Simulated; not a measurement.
All-electron atom: Sb4+ in [Ar] 3d10 4s2 4p5.75 4d10 5s1 4f0.25 (fractional occupations, a model configuration).

Calculated with a radial shooting solver on a logarithmic mesh with Libxc functionals: scalar-relativistic Kohn-Sham, r2SCAN, spin-polarised, spherical densities, finite nucleus; open shells are filled with parallel spins first (spin-orbit coupling, left out, can overturn this in heavy ions); meta-GGA in the generalised Kohn-Sham scheme; Fermi nuclear charge, rms radius 4.6802 fm.

Energy parts (hartree):
total: -6477.56680
kinetic: 6775.00457
electron-nucleus: -15587.04490
Hartree: 2503.80450
exchange-correlation: -169.33096

Orbitals (lengths in bohr, moments of r in powers of bohr):
orbital,occ.,eigenvalue (hartree),<r^4>
1s up,1,-1117.453,3.131e-06
1s down,1,-1117.446,3.131e-06
2s up,1,-172.0839,0.0005401
2s down,1,-172.0825,0.0005401
2p up,3,-154.5550,0.0003897
2p down,3,-154.5511,0.0003897
3s up,1,-35.34120,0.02358
3s down,1,-35.33670,0.02357
3p up,3,-29.58645,0.02495
3p down,3,-29.58098,0.02494
3d up,5,-20.82106,0.02250
3d down,5,-20.81544,0.02248
4s up,1,-7.28696,0.7363
4s down,1,-7.26407,0.7346
4p up,3,-5.51208,1.036
4p down,2.75,-5.48951,1.026
4d up,5,-2.91148,2.404
4d down,5,-2.88290,2.298
5s up,1,-1.88816,25.08
5s down,0,-1.78786,25.09
4f up,0.25,-0.72278,119.5

The highest occupied level is 4f up at -19.668 eV. The configuration is held as typed, so some empty levels lie below it. The density falls to 0.001 e/bohr^3 at r = 3.29 bohr. The electron density at the nucleus is 2.15e+05 e/bohr^3 (large components only). Spin moment in Bohr magnetons: 1.5. The spin density at the nucleus is 71.26 e/bohr^3 (1s 0.05, 2s 0.45, 3s 0.49, 4s 0.63, 5s 69.65).

Timing: the run behind this took 0.2 s on one thread (processor not recorded).
